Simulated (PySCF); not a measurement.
## A survey of 17O NMR shifts

Theory: GIAO PBE0/pcSseg-1 shieldings, GFN2-xTB geometry, in PySCF 2.14.0 with density-fitted response routines (a single conformation, one averaged value for each set of equivalent atoms, no solvent model, no relativistic terms).

Shieldings were converted by a linear fit to measured shifts: 17O: δ = 266.70 − 0.911σ (rms 10.7 ppm, 155 shifts, 12.2 ppm with the 3 outliers that the fit left out vs liquid water, solution or neat liquid). Occasional misses reach two or three times the rms, and more in compound classes unlike the fitted ones.

Question: Give the 17O shifts of `C=C(C)[Si@@H]1C[SiH2]C(=O)O1`, `C=C[C@@H](C)C1=C[SiH2]CO1`.

Answer: 
```tsv
compound	environment	δ (ppm)
[CH2:1]=[C:2]([CH3:3])[Si@@H:4]1[CH2:5][SiH2:6][C:7](=[O:8])[O:9]1	O8: carbonyl oxygen	476.5
[CH2:1]=[C:2]([CH3:3])[Si@@H:4]1[CH2:5][SiH2:6][C:7](=[O:8])[O:9]1	O9: oxygen bonded to C, Si, in a 5-membered ring	199.4
C=C[C@@H](C)C1=C[SiH2]CO1	ether oxygen	97.0
```

Question: Match the shifts 825.2, 372.2, 286.9, 143.8, 67.8 ppm to `O=C(F)C(F)=C(F)F`, `[SiH3]C[C@H]1C=COC=CC1`, `CCc1coc(C2CC2)p1`, `COc1cpc(C)c(C)c1`, `C/C(C#N)=N\[Si@H](C#N)C=O`.

Answer: 825.2: C/C(C#N)=N\[Si@H](C#N)C=O (carbonyl oxygen); 372.2: O=C(F)C(F)=C(F)F (carbonyl oxygen); 286.9: CCc1coc(C2CC2)p1 (aromatic ring oxygen); 143.8: [SiH3]C[C@H]1C=COC=CC1 (ether oxygen); 67.8: COc1cpc(C)c(C)c1 (ether oxygen).

Timing: 7 timed runs behind this (PBE0/pcSseg-1 NMR shielding; inputs of 8 to 21 atoms) needed 35 s to 2.1 min of wall time each (median 94 s), on one thread of various Arm Neoverse and Intel Xeon processors (where recorded). Some hosts were shared with other jobs, which can slow a run.
